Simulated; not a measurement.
Energy profile

The step: CH₈OSi₂ ([CH3][SiH]([OH])[SiH3]) → CH₆Si₂ ([CH2][SiH][SiH3]) + H₂O; bonds formed: O2–H4; bonds broken: Si1–O2, C3–H4 (atoms numbered as in the saddle structure below).

```tsv
atom	x (Å)	y (Å)	z (Å)
Si1	-0.2634	0.3118	-0.4869
O2	0.3424	1.4387	0.9846
C3	1.3510	0.3254	-1.1720
H4	1.2065	1.3439	0.3800
H5	-1.3187	1.2270	-1.0083
Si6	-1.0915	-1.5347	0.6739
H7	0.0258	2.3533	1.0097
H8	1.5724	0.9435	-2.0383
H9	1.9765	-0.5592	-1.0954
H10	-1.9685	-1.1363	1.8082
H11	0.0513	-2.3280	1.1992
H12	-1.8838	-2.3856	-0.2545
```

Electronic energies by CCSD(T) at an estimated basis limit (MP2 extrapolated from triple and quadruple zeta, plus CCSD(T) − MP2 in triple zeta), on PBE0-D4/def2-TZVP structures; CH8OSi2, closed shell; no counterpoise correction. Basis: def2-TZVPP and def2-QZVPP; cores frozen in the correlated methods. Extrapolation: Hartree–Fock as exp(−7.88 √X), correlation as X^−2.97.

Problem. Give the profile in eV, counted from the start structure. (Judge from chemistry; the value comes from the calculation.)

Solution. The calculation gives:
| point | eV |
| --- | --- |
| start structure | 0.000 |
| saddle | 3.152 |
| end structure | 2.923 |
| separated: CH6Si2 (linked as [CH2][SiH][SiH3]; Si1, C3, H5, Si6, H8, H9, H10, H11, H12; singlet) + H2O (O2, H4, H7; singlet) | 3.021 |

No T1 diagnostic of these runs exceeds 0.015. The restricted Hartree–Fock reference is unstable towards an unrestricted one at one or more of these structures.

For scale, one of the runs: CCSD(T)/def2-TZVPP, 258 basis functions, launched by `dft run in.yaml --threads 4 --pin off --events-out ev --progress --plain --max-ram 9574MiB`. Hardware: 4 CPU threads of an Arm Neoverse V2, shared host. Wall time 120 s; peak host memory 5.6 GiB.
